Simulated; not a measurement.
Gd2+, 62 electrons, occupied as [Xe] 4f7 5d0.5 6s0.5 (fractional occupations, a model configuration).

Method: Dirac Kohn-Sham, PBE, spin-unpolarised, spherical densities, point nucleus; open shells fill j = l - 1/2 first; computed with a radial shooting solver on a logarithmic mesh with Libxc functionals.

Energy parts (hartree):
| part | energy |
|---|---|
| total | -11279.4880 |
| kinetic | 12302.1295 |
| electron-nucleus | -27677.3321 |
| Hartree | 4345.1581 |
| exchange-correlation | -249.4435 |

Orbitals (lengths in bohr, moments of r in powers of bohr; r(max) is where P^2 peaks):
orbital  occ.  eigenvalue (hartree)   r(max)
1s1/2       2             -1839.918  0.01391
2s1/2       2             -304.0849  0.07916
2p1/2       2             -288.7451  0.05981
2p3/2       4             -263.1716  0.06564
3s1/2       2             -67.82703   0.2244
3p1/2       2             -61.18501   0.2117
3p3/2       4             -55.93911   0.2240
3d3/2       4             -44.48092   0.1780
3d5/2       6             -43.33813   0.1815
4s1/2       2             -14.09658   0.5160
4p1/2       2             -11.51155   0.5204
4p3/2       4             -10.34476   0.5465
4d3/2       4              -6.08881   0.5543
4d5/2       6              -5.87794   0.5628
5s1/2       2              -2.37448    1.197
5p1/2       2              -1.66081    1.302
5p3/2       4              -1.49871    1.377
4f5/2       6              -0.87938   0.5650
4f7/2       1              -0.85162   0.5699
5d3/2     0.5              -0.59643    1.839
5d5/2       0              -0.58266    1.876
6s1/2     0.5              -0.57230    3.038

The highest occupied level is 6s1/2 at -15.573 eV. The configuration is held as typed, so some empty levels lie below it. Summed over all electrons, <r^2> = 45.26 bohr^2, which gives a Langevin (diamagnetic) susceptibility term of -35.8 x 10^-6 cm^3/mol.

Run time: the calculation behind this took 0.25 s (wall time) on one thread (processor not recorded).
